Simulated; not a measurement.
Species: Rh0.75+. Configuration: [Kr] 4d(up 4, down 4) 5s(up 0.25, down 0) (fractional occupations, a model configuration). Method: scalar-relativistic Kohn-Sham, PBE, spin-polarised, spherical densities, point nucleus; computed with a radial shooting solver on a logarithmic mesh with Libxc functionals.

X-ray form factor f0, the Fourier transform of the density (f0(0) = 44.25):

| sin(theta)/lambda (1/angstrom) | f0 (electrons) |
|---|---|
| 0.05 | 43.535 |
| 0.1 | 41.616 |
| 0.15 | 38.989 |
| 0.2 | 36.119 |
| 0.25 | 33.307 |
| 0.3 | 30.713 |
| 0.4 | 26.395 |
| 0.5 | 23.188 |
| 0.6 | 20.803 |
| 0.8 | 17.310 |
| 1 | 14.426 |
| 1.25 | 11.286 |
| 1.5 | 8.886 |
| 2 | 6.261 |

Run time: the calculation behind this took 0.29 s on one thread (processor not recorded).
